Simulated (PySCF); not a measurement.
Choosing a molecule for a target property.

Species are written as SMILES; each is one conformer at its optimised geometry, gas phase, non-relativistic unless stated. Electronic properties by PySCF.

Dipoles, sizes and rotational constants follow the conformer. The torsions of the flexible species, by atom-mapped SMILES:
- `[CH2:1]=[CH:2][C@H:3]([F:4])[SiH3:5]`: C1–C2–C3–F4 -152°
- `[CH2:1]=[CH:2][CH2:3][SiH2:4][F:5]`: C1–C2–C3–Si4 -108°, C2–C3–Si4–F5 -179°

Problem. Wanted: smallest rotational constant above 1.9 GHz (GFN2-xTB) and electronic spatial extent ⟨r²⟩ about the centre of nuclear charge below 600 bohr² (CAM-B3LYP/def2-SVPD), at GFN2-xTB geometries. Which candidate meets both?
A. `C=CC[SiH2]F`
B. `C/C([SiH3])=C\F`
C. `C=C[C@H](F)[SiH3]`
D. `F[SiH]1CCC1`

Solution. D. Computed values:
```
          species  smallest rotational constant  electronic spatial extent ⟨r²⟩ about the centre of nuclear charge
      C=CC[SiH2]F                     1.638 GHz                                                          733 bohr²
  C/C([SiH3])=C\F                     1.770 GHz                                                          671 bohr²
C=C[C@H](F)[SiH3]                     2.005 GHz                                                          629 bohr²
      F[SiH]1CCC1                     2.584 GHz                                                          530 bohr²
```

Cost: 4 timed runs behind this (TDDFT CAM-B3LYP/def2-SVPD; inputs of 12 atoms) took 36 to 38 s of wall time each, on one thread of Arm Neoverse N1. The hosts were shared, so the times are rough.
